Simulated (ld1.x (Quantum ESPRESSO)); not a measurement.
uranium: what ld1.x (Quantum ESPRESSO) 7.5 does with a changed input

Command:

```bash
ld1.x < U.in > U.out
```

Input:

```
&input
   title='U', zed=92., rel=1, dft='WC', iswitch=3, tr2=1e-4,
   config='[Rn] 5f3 6d1 7s1 7p0',
   nld=4, rlderiv=3.95, eminld=-6.0, emaxld=5.0, deld=0.02
 /
 &inputp
   pseudotype=3, lpaw=.true., tm=.true., lloc=-1, rcloc=1.85,
   nlcc=.true.,
   which_augfun='BESSEL', rmatch_augfun=0.95,
   file_pseudopw='U.UPF', file_wfcaegen='ae.wfc', file_wfcncgen='nc.wfc', file_beta='beta', file_chi='chi', file_wfcusgen='us.wfc'
 /
8
6S  1  0   2.00   0.00  1.85  2.05  0.0
7S  2  0   1.00   0.00  1.85  2.05  0.0
6P  2  1   6.00   0.00  3.00  3.65  0.0
7P  3  1   0.00   0.00  3.00  3.65  0.0
6D  3  2   1.00   0.00  2.25  2.85  0.0
6D  3  2   0.00   1.20  2.25  2.85  0.0
5F  4  3   3.00   0.00  1.10  1.45  0.0
5F  4  3   0.00  -0.05  1.10  1.45  0.0
 &test
   configts(1)='5f3 6s2 6p6 6d1 7s1 7p0'
 /
```

This is an input that runs to its end, with one change: threshold tr2=1e-4.

Task: How does the run end?

Result: The program runs through. The occupied levels of the test differ from the all-electron ones by at most 0.00000 Ry (unchanged input: 0.00034 Ry).

```
     eps = 4.7E-08  iter =  1

     Etot =  -55953.527324 Ry,  -27976.763662 Ha, -761286.521917 eV
     Etotps = -1023.994204 Ry,    -511.997102 Ha,  -13932.150898 eV

     Ekin =     211.432365 Ry,     105.716182 Ha,    2876.683873 eV
     Encl =    -376.734749 Ry,    -188.367374 Ha,   -5125.737381 eV
     Ehrt =      81.382612 Ry,      40.691306 Ha,    1107.266839 eV
     Ecxc =    -940.074432 Ry,    -470.037216 Ha,  -12790.364229 eV
     (Ecc =     -24.145251 Ry,     -12.072626 Ha,    -328.512882 eV)

     ---------------------- End of pseudopotential test ----------------------
```

Time and hardware: of two timed runs behind this, the shorter needed 1.8 s of wall time and the longer 7.9 s, on one thread (processor not recorded).
